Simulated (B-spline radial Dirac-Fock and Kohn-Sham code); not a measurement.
## Subshell photoionisation cross sections of Lr³⁺ against photon energy

System: Lr³⁺, [Rn] 5f14.

Model: independent-particle photoionisation in a Dirac-Hartree-Slater potential with a Latter tail, all multipoles, thresholds from Dirac-Fock ΔSCF. Program: an atomic code on a B-spline grid. Values are in kb per electron; a dash marks an energy below the computed threshold.

| hν (eV) | 4p1/2 | 4d3/2 | 5p1/2 | 5p3/2 | 6p3/2 |
| --- | --- | --- | --- | --- | --- |
| 139 | – | – | – | – | 43.7 |
| 271 | – | – | – | – | 15.6 |
| 387 | – | – | – | 56.8 | 10.4 |
| 465 | – | – | 42.6 | 45.6 | 8.35 |
| 502 | – | – | 31.9 | 41.9 | 7.59 |
| 695 | – | – | 12.0 | 29.3 | 5.01 |
| 1650 | – | 39.8 | 3.83 | 9.23 | 1.46 |
| 1990 | – | 32.2 | 3.25 | 6.92 | 1.09 |
| 2800 | 5.69 | 19.2 | 2.26 | 3.96 | 0.613 |
| 5260 | 3.31 | 5.35 | 1.01 | 1.28 | 0.196 |
| 8040 | 1.87 | 1.90 | 0.528 | 0.553 | 0.0844 |
| 33500 | 0.123 | 0.0262 | 0.0330 | 0.0198 | 0.00301 |
| 40500 | 0.0798 | 0.0138 | 0.0215 | 0.0120 | 0.00182 |
| 58600 | 0.0332 | 0.00385 | 0.00895 | 0.00434 | 0.000662 |
| 64900 | 0.0259 | 0.00269 | 0.00697 | 0.00325 | 0.000497 |
| 75700 | 0.0177 | 0.00156 | 0.00477 | 0.00210 | 0.000320 |
| 80400 | 0.0152 | 0.00126 | 0.00410 | 0.00176 | 0.000269 |
| 117000 | 0.00586 | 0.000333 | 0.00158 | 0.000590 | 9.02e-05 |
| 140000 | 0.00368 | 0.000176 | 0.000995 | 0.000347 | 5.31e-05 |
| 142000 | 0.00355 | 0.000167 | 0.000959 | 0.000333 | 5.09e-05 |
| 143000 | 0.00348 | 0.000163 | 0.000941 | 0.000326 | 4.99e-05 |

At 143000 eV the multipoles beyond E1 give 32.4 % of 4p1/2, 61.2 % of 4d3/2, 32.3 % of 5p1/2, 40.7 % of 5p3/2, 40.6 % of 6p3/2.

Run: 22 s of CPU time on 1 thread of Neoverse-N1 (shared host), peak memory 0.53 GiB.
